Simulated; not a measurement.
Basis sets compared for BeMe(CCH) (C3H4Be). The state is a singlet with charge 0. Geometry PBE0-D4/def2-TZVP. The program on 4 threads of Arm Neoverse V1 on a shared host; times are rough, and most runs start from earlier orbitals.

| atom | x (Å) | y (Å) | z (Å) |
| --- | --- | --- | --- |
| Be1 | 0.0126 | -0.0094 | 0.0602 |
| C2 | 0.3420 | -0.2653 | 1.6802 |
| H3 | 0.5085 | 0.6745 | 2.2176 |
| H4 | 1.2390 | -0.8773 | 1.8240 |
| H5 | -0.4799 | -0.7812 | 2.1883 |
| C6 | -0.3114 | 0.2417 | -1.5305 |
| C7 | -0.5502 | 0.4269 | -2.7035 |
| H8 | -0.7606 | 0.5900 | -3.7364 |

Binding counts from free atoms (Be singlet, C triplet, H doublet) in the same basis, without a counterpoise term.

```csv
level,functions,energy (Eh),HOMO (eV),LUMO (eV),binding per atom (eV),wall time
HF/STO-3G,24,-128.9091,-9.05,5.84,3.73,0.1 s
HF/6-31G,44,-130.4876,-10.65,2.88,3.04,0.15 s
PBE-D4/def2-SVP,71,-131.1213,-6.96,-1.53,4.29,0.4 s
PBE-D4/def2-TZVP,136,-131.2692,-7.03,-1.58,4.27,0.7 s
r2SCAN-D4/def2-TZVP (with forces),136,-131.3778,-7.25,-1.26,4.19,1.8 s
PBE0-D4/def2-SVP,71,-131.1421,-8.18,-0.68,4.22,0.45 s
PBE0-D4/def2-TZVP,136,-131.2876,-8.21,-0.69,4.19,0.85 s
```

Question: Estimate the rows for PBE-D4/def2-TZVPD, r2SCAN-D4/def2-TZVPD, PBE0-D4/def2-TZVPD.

Answer: 
```
               level  functions  energy (Eh)  HOMO (eV)  LUMO (eV)  binding per atom (eV)  wall time
   PBE-D4/def2-TZVPD        169    -131.2704      -7.06      -1.61                   4.27      1.1 s
r2SCAN-D4/def2-TZVPD        169    -131.3787      -7.26      -1.28                   4.19      2.2 s
  PBE0-D4/def2-TZVPD        169    -131.2886      -8.23      -0.74                   4.19      1.4 s
```
